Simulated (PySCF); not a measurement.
C5H5Cl, SMILES C=C=C/C=C/Cl. Heavy atoms are numbered as in [CH2:1]=[C:2]=[CH:3]/[CH:4]=[CH:5]/[Cl:6]. Hydrogens are named by the atom that carries them.

The structure is a stationary point at PBE0-D3(BJ)/def2-SVP. The structure was generated by enumeration; whether it is a known compound was not checked. The values are those of a single conformer, with a planar heavy-atom skeleton (Cs) and s-cis about the C3–C4 bond.

Computed with PBE/def2-TZVP in PySCF.

ESP charges are fitted to the potential on shells at 1.4 to 2.0 van der Waals radii. Atomic charges (e), one atom of each kind:

```tsv
atom	IAO	Mulliken	Löwdin	meta-Löwdin	ESP fit
C1 (CH2)	-0.36	-0.28	-0.21	-0.30	-0.62
C2	0.04	0.04	-0.07	0.03	___
C3 (CH)	-0.20	-0.19	-0.17	-0.17	-0.40
C4 (CH)	-0.16	-0.12	-0.20	-0.13	___
C5 (CH)	-0.18	-0.04	-0.46	-0.13	-0.28
Cl6	0.00	-0.08	0.38	-0.02	___
H on C1	0.18	0.14	0.14	0.15	0.24
H on C3	0.18	0.12	0.17	0.15	___
H on C4	0.16	0.11	0.15	0.13	___
H on C5	0.17	0.14	0.13	0.14	0.23
```

Q: Complete the blanks. (Estimate from the structure and the level; the computed values follow.)

A: 
- C2, ESP fit: 0.25
- C4 (CH), ESP fit: 0.09
- Cl6, ESP fit: -0.05
- H on C3, ESP fit: 0.19
- H on C4, ESP fit: 0.11

Q: Give the Mayer and Wiberg (Löwdin basis) orders of the bonds. (The exact figures need the calculation; the answer reports its results.)

A: 
```csv
bond,Mayer,Wiberg
C1–C2,1.96,2.19
C2–C3,1.87,1.95
C3–C4,1.07,1.30
C4–C5,1.82,2.01
C5–Cl6,1.10,1.77
```
